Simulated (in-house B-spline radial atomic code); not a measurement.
Ionisation energies along the 15-electron series, configuration [Ne] 3s2 3p3, as differences of self-consistent energies. NIST's values go from ground level to ground level; the uncertainty of those that are theory runs from under 0.1 % in few-electron ions to several per cent in heavy many-electron ones. Computed with a B-spline radial code for spherical atoms: non-relativistic Hartree-Fock, average of the configuration, point nuclei.

This level leaves out relativity, spin-orbit splitting included, which matters for heavy ions.

| ion | configuration after | ionisation energy (eV) | IE/(q+1)² (eV) | -ε less Coulomb ΔSCF (eV) | tabulated value (eV) | tabulated kind | computed minus tabulated (eV) |
| --- | --- | --- | --- | --- | --- | --- | --- |
| Au64+ | [Ne] 3s2 3p2 | 7000.3 | 1.6569 | 0.61906 | 7130 | tabulated theory | -130 |
| Hg65+ | [Ne] 3s2 3p2 | 7208.0 | 1.6547 | 0.61938 | 7350 | tabulated theory | -142 |
| Tl66+ | [Ne] 3s2 3p2 | 7418.7 | 1.6526 | 0.61969 | 7570 | tabulated theory | -151 |
| Pb67+ | [Ne] 3s2 3p2 | 7632.4 | 1.6506 | 0.61999 | 7790 | tabulated theory | -158 |
| Bi68+ | [Ne] 3s2 3p2 | 7849.1 | 1.6486 | 0.62028 | 8010 | tabulated theory | -161 |
| Po69+ | [Ne] 3s2 3p2 | ? | ? | ? | ? | tabulated theory | ? |
| At70+ | [Ne] 3s2 3p2 | 8291.7 | 1.6448 | 0.62085 | 8480 | tabulated theory | -188 |
| Rn71+ | [Ne] 3s2 3p2 | 8517.5 | 1.643 | 0.62113 | 8710 | tabulated theory | -192 |
| Fr72+ | [Ne] 3s2 3p2 | 8746.3 | 1.6413 | 0.6214 | 8950 | tabulated theory | -204 |
| Ra73+ | [Ne] 3s2 3p2 | 8978.2 | 1.6396 | 0.62166 | 9200 | tabulated theory | -222 |
| Ac74+ | [Ne] 3s2 3p2 | ? | ? | ? | ? | tabulated theory | ? |
| Th75+ | [Ne] 3s2 3p2 | 9451.0 | 1.6363 | 0.62217 | 9690 | tabulated theory | -239 |
| Pa76+ | [Ne] 3s2 3p2 | 9691.9 | 1.6347 | 0.62242 | 9950 | tabulated theory | -258 |
| U77+ | [Ne] 3s2 3p2 | 9935.9 | 1.6331 | 0.62266 | 10200 | tabulated theory | -264 |
| Np78+ | [Ne] 3s2 3p2 | ? | ? | ? | ? | tabulated theory | ? |
| Pu79+ | [Ne] 3s2 3p2 | 10432.9 | 1.6301 | 0.62313 | 10730 | tabulated theory | -297 |
| Am80+ | [Ne] 3s2 3p2 | 10685.9 | 1.6287 | 0.62336 | 11000 | tabulated theory | -314 |
| Cm81+ | [Ne] 3s2 3p2 | 10941.9 | 1.6273 | 0.62358 | 11270 | tabulated theory | -328 |
| Bk82+ | [Ne] 3s2 3p2 | 11201.0 | 1.6259 | 0.6238 | 11550 | tabulated theory | -349 |

Task: Fill in the row of Po69+.

Result: ionisation energy (eV): 8068.9; IE/(q+1)² (eV): 1.6467; -ε less Coulomb ΔSCF (eV): 0.62057; tabulated value (eV): 8240; computed minus tabulated (eV): -171.

Task: Fill in the row of Ac74+.

Result: ionisation energy (eV): 9213.1; IE/(q+1)² (eV): 1.6379; -ε less Coulomb ΔSCF (eV): 0.62192; tabulated value (eV): 9440; computed minus tabulated (eV): -227.

Task: Fill in the row of Np78+.

Result: ionisation energy (eV): 10182.8; IE/(q+1)² (eV): 1.6316; -ε less Coulomb ΔSCF (eV): 0.6229; tabulated value (eV): 10470; computed minus tabulated (eV): -287.

Run times: 38 timed runs behind this took 0.02 to 0.05 s of wall time each (median 0.04 s), on one thread (processor not recorded).
